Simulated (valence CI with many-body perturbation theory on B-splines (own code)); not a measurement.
# Pa LIX: electric-dipole lines

Level of theory: relativistic CI+MBPT: five valence electrons over a frozen Dirac-Fock core [Ar] 3d10, a basis of 9 s, 9 p, 8 d, 6 f, 3 g, 1 h functions for each j, with the one-electron correlation potential Σ1 (screened to all orders), the two-electron term Σ2, the three-electron term Σ3, Breit, model QED; selected single and double excitations, second order for the rest (own B-spline code, finite nucleus).

The last digits are not significant, and no measured levels were compared; by estimate large intervals hold to a few tenths of a per cent, small ones and those within an open d or f shell to about a per cent. Among the levels kept, up to 350 cm⁻¹ of a level comes from second order outside the variational space, and about a tenth of that is noise between levels of different J, which matters for small intervals.

Lines 101 to 150 of 204 in falling wavelength, among levels below 6239.6 × 10³ cm⁻¹, chosen from the strongest by gf and those to the six lowest levels. Wavelengths and rates use the calculated energies. Electric multipoles are in the length gauge, E1 and E2 with the static RPA response of the core. Weak lines are less certain than strong ones. Lines between different terms over intervals too small for the method are left out, as are lines whose strength nearly cancels. The highest levels of a list are the least certain.

Levels are named by their leading jj configuration (3d3/2^4 stands for four electrons in 3d with j = 3/2), which in mixed levels can hold well under half, so a name can repeat and another be missing. Letters in brackets count levels of one name in rising energy.

```
λ vac (nm)                               Upper                               Lower   A (s⁻¹)  S (a.u.) with core polarisation  S without
     5.616          (4s^2 4p1/2 4d3/2^2) J=5/2  (4s^2 4p1/2 4p3/2 4d3/2) J=3/2 [a]  1.85e+10                         9.68e-03   1.01e-02
     5.589          (4s^2 4p1/2 4d3/2^2) J=3/2  (4s^2 4p1/2 4p3/2 4d3/2) J=3/2 [b]  1.47e+10                         5.07e-03   5.28e-03
     5.588          (4s^2 4p1/2 4d3/2^2) J=5/2  (4s^2 4p1/2 4p3/2 4d3/2) J=5/2 [a]  2.18e+10                         1.13e-02   1.18e-02
     5.520          (4s^2 4p1/2 4d3/2^2) J=3/2  (4s^2 4p1/2 4p3/2 4d3/2) J=5/2 [b]  2.17e+10                         7.20e-03   7.54e-03
     5.424  (4s^2 4p1/2 4p3/2 4d3/2) J=3/2 [b]          (4s^2 4p1/2 4p3/2^2) J=1/2  5.37e+09                         1.69e-03   1.77e-03
     5.398  (4s^2 4p1/2 4p3/2 4d3/2) J=1/2 [b]          (4s^2 4p1/2 4p3/2^2) J=1/2  1.51e+09                         2.34e-04   2.41e-04
     5.326  (4s 4p1/2^2 4p3/2 4d3/2) J=3/2 [b]          (4s 4p1/2^2 4p3/2^2) J=5/2  1.62e+10                         4.83e-03   5.04e-03
     5.274  (4s^2 4p1/2 4p3/2 4d3/2) J=5/2 [b]          (4s^2 4p1/2 4p3/2^2) J=5/2  5.57e+09                         2.42e-03   2.54e-03
     5.221          (4s^2 4p1/2^2 4f5/2) J=5/2          (4s^2 4p1/2^2 4d5/2) J=5/2  1.71e+10                         7.20e-03   7.50e-03
     5.212  (4s^2 4p1/2 4p3/2 4d3/2) J=3/2 [b]          (4s^2 4p1/2 4p3/2^2) J=5/2  4.91e+09                         1.37e-03   1.42e-03
     5.150  (4s 4p1/2^2 4p3/2 4d3/2) J=5/2 [b]          (4s 4p1/2^2 4p3/2^2) J=5/2  8.76e+09                         3.54e-03   3.70e-03
     5.118  (4s^2 4p1/2 4p3/2 4d3/2) J=5/2 [b]          (4s^2 4p1/2 4p3/2^2) J=3/2  1.19e+09                         4.72e-04   4.91e-04
     5.064          (4s^2 4p1/2 4d3/2^2) J=1/2  (4s^2 4p1/2 4p3/2 4d3/2) J=1/2 [a]  8.04e+09                         1.03e-03   1.07e-03
     5.062          (4s^2 4p1/2 4d3/2^2) J=1/2  (4s^2 4p1/2 4p3/2 4d3/2) J=3/2 [a]  2.90e+10                         3.71e-03   3.87e-03
     5.060  (4s^2 4p1/2 4p3/2 4d3/2) J=3/2 [b]          (4s^2 4p1/2 4p3/2^2) J=3/2  1.50e+09                         3.83e-04   3.96e-04
     5.037  (4s^2 4p1/2 4p3/2 4d3/2) J=1/2 [b]          (4s^2 4p1/2 4p3/2^2) J=3/2  3.30e+10                         4.16e-03   4.35e-03
     4.943          (4s^2 4p1/2 4d3/2^2) J=3/2  (4s^2 4p1/2 4p3/2 4d3/2) J=1/2 [a]  9.95e+09                         2.37e-03   2.48e-03
     4.795          (4s^2 4p1/2^2 4f7/2) J=7/2          (4s^2 4p1/2^2 4d5/2) J=5/2  3.43e+11                         1.49e-01   1.55e-01
     4.641  (4s^2 4p1/2 4p3/2 4d5/2) J=3/2 [a]          (4s^2 4p1/2 4p3/2^2) J=1/2  4.39e+09                         8.67e-04   9.05e-04
     4.636  (4s^2 4p1/2 4p3/2 4d5/2) J=7/2 [a]          (4s^2 4p1/2 4p3/2^2) J=5/2  1.83e+09                         7.20e-04   7.51e-04
     4.596  (4s 4p1/2^2 4p3/2 4d5/2) J=3/2 [a]          (4s 4p1/2^2 4p3/2^2) J=3/2  2.28e+11                         4.37e-02   4.56e-02
     4.563  (4s 4p1/2^2 4p3/2 4d5/2) J=3/2 [a]          (4s 4p1/2^2 4p3/2^2) J=1/2  6.31e+10                         1.18e-02   1.24e-02
     4.485  (4s^2 4p1/2 4p3/2 4d5/2) J=3/2 [a]          (4s^2 4p1/2 4p3/2^2) J=5/2  4.98e+10                         8.86e-03   9.27e-03
     4.442  (4s^2 4p1/2 4p3/2 4d5/2) J=5/2 [a]          (4s^2 4p1/2 4p3/2^2) J=5/2  3.03e+11                         7.87e-02   8.22e-02
     4.372  (4s^2 4p1/2 4p3/2 4d5/2) J=3/2 [a]          (4s^2 4p1/2 4p3/2^2) J=3/2  4.16e+11                         6.87e-02   7.17e-02
     4.363      (4s 4p1/2^2 4p3/2 4d5/2) J=1/2          (4s 4p1/2^2 4p3/2^2) J=3/2  6.58e+10                         5.40e-03   5.64e-03
     4.362  (4s 4p1/2^2 4p3/2 4d5/2) J=5/2 [a]          (4s 4p1/2^2 4p3/2^2) J=5/2  4.56e+11                         1.12e-01   1.17e-01
     4.334          (4s^2 4p1/2^2 4d5/2) J=5/2          (4s^2 4p1/2^2 4p3/2) J=3/2  6.41e+11                         1.54e-01   1.61e-01
     4.333      (4s 4p1/2^2 4p3/2 4d5/2) J=1/2          (4s 4p1/2^2 4p3/2^2) J=1/2  7.49e+11                         6.01e-02   6.28e-02
     4.331  (4s^2 4p1/2 4p3/2 4d5/2) J=5/2 [a]          (4s^2 4p1/2 4p3/2^2) J=3/2  1.22e+11                         2.94e-02   3.07e-02
     4.311  (4s 4p1/2^2 4p3/2 4d5/2) J=3/2 [b]          (4s 4p1/2^2 4p3/2^2) J=3/2  9.32e+10                         1.47e-02   1.54e-02
     4.298  (4s^2 4p1/2 4p3/2 4d5/2) J=3/2 [b]          (4s^2 4p1/2 4p3/2^2) J=1/2  6.92e+11                         1.08e-01   1.13e-01
     4.282  (4s 4p1/2^2 4p3/2 4d5/2) J=3/2 [b]          (4s 4p1/2^2 4p3/2^2) J=1/2  5.69e+11                         8.81e-02   9.21e-02
     4.269      (4s^2 4p1/2 4p3/2 4d5/2) J=1/2          (4s^2 4p1/2 4p3/2^2) J=1/2  9.36e+11                         7.19e-02   7.52e-02
     4.263  (4s 4p1/2^2 4p3/2 4d5/2) J=5/2 [b]          (4s 4p1/2^2 4p3/2^2) J=3/2  1.16e+12                         2.67e-01   2.79e-01
     4.258  (4s 4p1/2^2 4p3/2 4d5/2) J=7/2 [a]          (4s 4p1/2^2 4p3/2^2) J=5/2  7.08e+11                         2.16e-01   2.25e-01
     4.241  (4s 4p1/2^2 4p3/2 4d5/2) J=3/2 [a]          (4s 4p1/2^2 4p3/2^2) J=5/2  1.09e+11                         1.65e-02   1.72e-02
     4.236  (4s^2 4p1/2 4p3/2 4d5/2) J=5/2 [b]          (4s^2 4p1/2 4p3/2^2) J=5/2  2.51e+11                         5.64e-02   5.90e-02
     4.213  (4s^2 4p1/2 4p3/2 4d5/2) J=7/2 [b]          (4s^2 4p1/2 4p3/2^2) J=5/2  1.26e+12                         3.71e-01   3.87e-01
     4.166                (4s^2 4p3/2^3) J=3/2          (4s^2 4p1/2^2 4d5/2) J=5/2  5.92e+06                         8.45e-07   8.82e-07
     4.163  (4s^2 4p1/2 4p3/2 4d5/2) J=3/2 [b]          (4s^2 4p1/2 4p3/2^2) J=5/2  1.25e+11                         1.78e-02   1.86e-02
     4.135  (4s^2 4p1/2 4p3/2 4d5/2) J=5/2 [b]          (4s^2 4p1/2 4p3/2^2) J=3/2  1.43e+12                         2.99e-01   3.12e-01
     4.128  (4s 4p1/2^2 4p3/2 4d5/2) J=7/2 [b]          (4s 4p1/2^2 4p3/2^2) J=5/2  4.95e+11                         1.38e-01   1.44e-01
     4.066  (4s^2 4p1/2 4p3/2 4d5/2) J=3/2 [b]          (4s^2 4p1/2 4p3/2^2) J=3/2  2.89e+08                         3.83e-05   3.99e-05
     4.040      (4s^2 4p1/2 4p3/2 4d5/2) J=1/2          (4s^2 4p1/2 4p3/2^2) J=3/2  1.25e+11                         8.13e-03   8.51e-03
     4.036          (4s^2 4p1/2^2 4f5/2) J=5/2          (4s^2 4p1/2^2 4d3/2) J=3/2  5.18e+11                         1.01e-01   1.05e-01
     3.997  (4s 4p1/2^2 4p3/2 4d5/2) J=3/2 [b]          (4s 4p1/2^2 4p3/2^2) J=5/2  4.25e+10                         5.35e-03   5.60e-03
     3.956  (4s 4p1/2^2 4p3/2 4d5/2) J=5/2 [b]          (4s 4p1/2^2 4p3/2^2) J=5/2  6.17e+10                         1.13e-02   1.18e-02
     3.481  (4s 4p1/2^2 4p3/2 4d3/2) J=5/2 [a]          (4s^2 4p1/2^2 4d5/2) J=5/2  4.93e+08                         6.16e-05   6.47e-05
     3.473  (4s 4p1/2^2 4p3/2 4d3/2) J=3/2 [a]          (4s^2 4p1/2^2 4d5/2) J=5/2  1.06e+08                         8.73e-06   9.10e-06
```

Cost: the calculation behind this took 3.5 min on one thread of Arm Neoverse V2. The host was shared with other jobs, which can slow a run.
